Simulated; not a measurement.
Cost against result

Saddle point of CH4BFO2, singlet (CH₄BFO₂ ([CH3][O][B]([OH])[F]) → CH₂BFO ([F][B]1[CH2][O]1) + H₂O (still joined by a long B–O bond); bonds formed: B1–C4, O2–H5; bonds broken: C4–H5; bonds weakened to dative contacts: B1–O2), PBE0-D4/def2-TZVP structure:

B1  (-0.199, -0.748, 0.101)
O2  (1.330, -0.722, -0.236)
O3  (-1.045, -0.111, -0.772)
C4  (-0.548, 0.850, 0.226)
H5  (0.912, 0.271, 0.226)
F6  (-0.495, -1.757, 0.919)
H7  (1.456, -0.625, -1.189)
H8  (-0.125, 1.734, -0.257)
H9  (-1.285, 1.108, 0.983)
(Å)

Barriers are electronic and count from the start structure reached by relaxing down the imaginary mode.

Program: an electronic-structure code. Basis: as named in each row. Cores are frozen in the correlated methods. B3LYP uses VWN-RPA correlation. Extrapolation: Hartree–Fock as exp(−7.88 √X), correlation as X^−2.97.

Times are rough, for one single point on 4 threads of a shared host (Arm Neoverse V1).

The estimate by CCSD(T) at an estimated basis limit (MP2 extrapolated from triple and quadruple zeta, plus CCSD(T) − MP2 in triple zeta) is 89.23 kcal/mol.

```tsv
method	basis	time (s)	barrier (kcal/mol)	method less estimate
HF	STO-3G	under 1	124.86	35.62
PBE-D4	STO-3G	under 1	84.98	-4.25
SPW92	def2-SVP	under 1	71.38	-17.85
B3LYP-D4	6-31G	under 1	96.04	6.81
PBE-D4	def2-SVP	under 1	76.23	-13.00
PBE0-D4	def2-SVP	under 1	82.76	-6.47
SPW92	def2-TZVPP	under 1	73.60	-15.63
PBE-D4	def2-TZVPP	1	78.01	-11.23
BLYP-D4	def2-TZVPP	1	85.53	-3.70
wB97M-V	def2-SVP	3	84.89	-4.35
r2SCAN-D4	def2-TZVPP	3	83.48	-5.75
B3LYP-D4	def2-TZVPP	3	89.62	0.38
CCSD(T)	def2-SVP	3	90.70	1.47
BHLYP-D4	def2-TZVPP	3	96.81	7.58
PBE0-D4	def2-TZVPP	4	83.74	-5.50
B2PLYP	def2-TZVPP	4	89.74	0.51
RPA on PBE	def2-TZVPP	4	87.14	-2.09
PBE-QIDH	def2-TZVPP	4	87.33	-1.90
CAM-B3LYP-D4	def2-TZVPP	4	90.70	1.47
r2SCAN0-D4	def2-TZVPP	5	87.17	-2.06
B97M-V	def2-TZVPP	6	87.12	-2.11
wB97M-V	def2-TZVPP	7	86.57	-2.66
wB97X-V	def2-TZVPP	8	87.52	-1.71
MP2	def2-QZVPP	26	86.89	-2.34
CCSD(T)	def2-TZVPP	82	88.57	-0.66
```

All methods are single points on the PBE0-D4 structures.

No T1 diagnostic of these runs exceeds 0.013.

Labels in which every atom is bracketed show which atoms are joined, not bond orders.
